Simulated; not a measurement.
Reactions of `[F][Ti]([F])([Cl])[Br]`.

Program: an electronic-structure code. Geometries: PBE0-D4/def2-TZVP. ΔE: electronic, gas phase. CCSD(T)/CBS is the MP2 limit (def2-TZVPP, def2-QZVPP) plus CCSD(T) − MP2 in def2-TZVPP, frozen cores. This one scheme is used for every species. For Br, Se, Ti outer-core shells are correlated without core-valence functions, which leaves a few kJ/mol of doubt a bond. Scalar relativity is left out up to krypton. One conformer a species, not always the lowest.

**Question.** Order these by ΔE at CCSD(T)/CBS, lowest first. (An estimate is asked.)
A. `[F][Ti]([F])([Cl])[Br]` + HBr → `[F][Ti]([F])([Br])[Br]` + HCl
B. `[F][Ti]([F])([Cl])[Br]` + `C[SeH]` → `[F][Ti]([F])([Cl])[SeH]` + `CBr`
C. `[F][Ti]([F])([Cl])[Br]` + `CS[SiH](N)Cl` → `C[S][Ti]([F])([F])[Cl]` + `N[SiH](Cl)Br`
D. `[F][Ti]([F])([Cl])[Br]` + `FC([SiH3])S` → `[F][Ti]([F])([SH])[Cl]` + `FC([SiH3])Br`

**Answer.** A (-0.04 eV), C (+0.15 eV), B (+0.57 eV), D (+0.69 eV).

Largest T1 diagnostic: 0.025, for `[F][Ti]([F])([SH])[Cl]`, so its coupled-cluster energy is less sure.

Wall times of runs on species here: CCSD(T)/def2-TZVPP single point (13 runs), 0.25 s to 5.1 min each. They ran on 2 to 8 threads of various AMD EPYC and Arm Neoverse processors (where recorded), plus one NVIDIA H100 GPU for one of the runs. Some shared hosts and GPUs; development build.
